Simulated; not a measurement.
The curium ion Cm+, 95 electrons, occupied as [Rn] 5f6.5 6d0.5 7s2 (fractional occupations, a model configuration). All-electron calculation, Dirac Kohn-Sham, PBE, spin-unpolarised, spherical densities, point nucleus; open shells fill j = l - 1/2 first. Program: a radial shooting solver on a logarithmic mesh with Libxc functionals.

Spin-orbit splittings of the eigenvalues, e(l+1/2) - e(l-1/2), with zeta = 2 splitting/(2l+1) and mean radii in bohr:

| shell | occ. | splitting (eV) | zeta (eV) | <r> j=l-1/2 | <r> j=l+1/2 |
|---|---|---|---|---|---|
| 2p | 6 | 4745 | 3163 | 0.04253 | 0.05334 |
| 3p | 6 | 1106 | 737.1 | 0.1292 | 0.1486 |
| 3d | 10 | 218.4 | 87.37 | 0.1278 | 0.1334 |
| 4p | 6 | 294.4 | 196.3 | 0.2961 | 0.3337 |
| 4d | 10 | 53.27 | 21.31 | 0.3287 | 0.3397 |
| 4f | 14 | 14.38 | 4.110 | 0.3250 | 0.3303 |
| 5p | 6 | 73.30 | 48.87 | 0.6351 | 0.7147 |
| 5d | 10 | 10.95 | 4.379 | 0.7891 | 0.8166 |
| 5f | 6.5 | 1.436 | 0.4102 | 1.187 | 1.221 |
| 6p | 6 | 12.22 | 8.147 | 1.488 | 1.729 |
| 6d | 0.5 | 0.8030 | 0.3212 | 2.592 | 2.737 |

The calculation behind this took 0.34 s of wall time on one thread (processor not recorded).
